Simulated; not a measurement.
A set of 12 reactions (ligand exchange), with CCSD(T)/CBS values in kJ/mol:

```csv
reaction,ΔE
`[AlH2][S][SiH3]` + H₂S → `[AlH2][SH]` + `[SiH3]S`,6.8
`[BH2][Al]([CH3])[CH3]` + `OBCl` → `[CH3][Al]([CH3])[O]BCl` + BH₃,-195.7
`[AlH2][S][SiH3]` + `OC=S` → `[AlH2][O]C=S` + `[SiH3]S`,-11.2
`OBB(O)F` + `O[SiH2][SiH3]` → `OBO[SiH2][SiH3]` + `OBF`,-171.3
`BN([SiH2][SiH3])[SiH2]Cl` + `NBO` → `NBO[SiH2]Cl` + `BN[SiH2][SiH3]`,-47.2
`C[Se][SiH3]` + `OB(O)Br` → `OB(Br)O[SiH3]` + `C[SeH]`,-30.2
`Cl[SiH2][CH2][GaH2]` + `O[SiH2]F` → `F[SiH2]O[SiH2]Cl` + `[CH3][GaH2]`,-87.2
`N[CH2][Zn][SiH3]` + `O[SiH2]S` → `O[SiH2]S[SiH3]` + `N[CH2][ZnH]`,-43.2
`N[SiH2]B(F)F` + `C[SeH]` → `C[Se]B(F)F` + `N[SiH3]`,-83.9
`[OH][Al]([OH])[SiH3]` + `[OH][Ga]([Cl])[Cl]` → `[SiH3][O][Ga]([Cl])[Cl]` + `[OH][AlH][OH]`,-89.1
`BCC=O` + `COCN` → `BNCOC` + `CC=O`,-138.6
`BN([SiH2][SiH3])[SiH2]Cl` + `N[Si](Cl)(Cl)Cl` → `Cl[SiH2]N[Si](Cl)(Cl)Cl` + `BN[SiH2][SiH3]`,-10.1
```

Calculated with an electronic-structure code (gas phase, PBE0-D4/def2-TZVP geometries, no zero-point term in ΔE). CBS: MP2 limit from def2 TZ/QZ plus the TZ coupled-cluster correction, frozen cores. This one scheme is used for every species. Functionals use def2-TZVPP. B3LYP here is the variant with VWN-RPA as its local correlation; programs differ in this. For Br, Ga, Se outer-core shells are correlated without core-valence functions, which leaves a few kJ/mol of doubt a bond. Scalar relativity is left out up to krypton. One conformer a species, not always the lowest. Close contacts that the SMILES don't draw, and that count in the energies: Cl···Al 2.55 Å in `[CH3][Al]([CH3])[O]BCl`; Ga···Cl 2.78 Å in `Cl[SiH2][CH2][GaH2]`.

**Question.** Give the mean, mean absolute and largest difference (level minus CCSD(T)/CBS, kJ/mol) for: PBE-D4, r2SCAN-D4, PBE0-D4, B3LYP-D4, ωB97X-V, r2SCAN, B3LYP, HF/def2-TZVPP, SCS-MP2/def2-TZVPP, CCSD(T)/def2-TZVPP, HF/def2-QZVPP, MP2/def2-QZVPP, SCS-MP2/def2-QZVPP, HF/CBS(def2). (An estimate is asked.)

**Answer.** The program gave:
```
             level   mean  mean absolute  largest
            PBE-D4    9.5           10.3     28.2
         r2SCAN-D4    0.8            3.0      7.4
           PBE0-D4    6.2            6.5     18.1
          B3LYP-D4   -1.7            3.3     -7.5
           ωB97X-V    0.3            2.2      4.7
            r2SCAN    0.8            3.5      8.1
             B3LYP   -2.0            7.9    -16.5
     HF/def2-TZVPP  -11.5           12.9    -35.7
SCS-MP2/def2-TZVPP   -5.4            5.4    -13.3
CCSD(T)/def2-TZVPP   -0.8            1.2     -2.9
     HF/def2-QZVPP  -12.6           13.7    -38.6
    MP2/def2-QZVPP   -3.6            4.6    -12.2
SCS-MP2/def2-QZVPP   -5.3            5.3    -13.9
      HF/CBS(def2)  -12.7           13.8    -39.0
```

The largest T1 diagnostic in the set is 0.018, for `[AlH2][O]C=S` (customary mark 0.02).

CCSD(T)/CBS is a level of theory with its own doubt, and the functionals carry their triple-zeta basis error, so these figures describe this set and don't rank the functionals.

Wall-clock times of runs on species here (3 to 15 atoms): PBE-D4/def2-TZVPP single point (43 runs), 0.2 to 8 s each on 2 to 4 threads, plus one NVIDIA H100 GPU for 3 of the runs; B3LYP-D4/def2-TZVPP single point (43 runs), 0.25 to 12 s each on 2 to 4 threads, plus one NVIDIA H100 GPU for 3 of the runs; wB97X-V/def2-TZVPP single point (43 runs), 0.45 to 18 s each on 2 to 4 threads, plus one NVIDIA H100 GPU for 3 of the runs; MP2/def2-QZVPP single point (30 runs), 3.3 to 42 s each on 2 to 4 threads, plus one NVIDIA H100 GPU for 4 of the runs; PBE0-D4/def2-TZVP relaxation (43 runs), 0.6 s to 2.5 min each on 2 to 4 threads, plus one NVIDIA H100 GPU for 4 of the runs; PBE0-D4/def2-TZVP vibrational analysis (36 runs), 2.9 s to 4 min each on 2 to 4 threads, plus one NVIDIA H100 GPU for one of the runs. They ran on various AMD EPYC, Arm Neoverse and Intel Xeon processors (where recorded). Some hosts and some GPUs were shared, so the times are rough. The program was a development build.
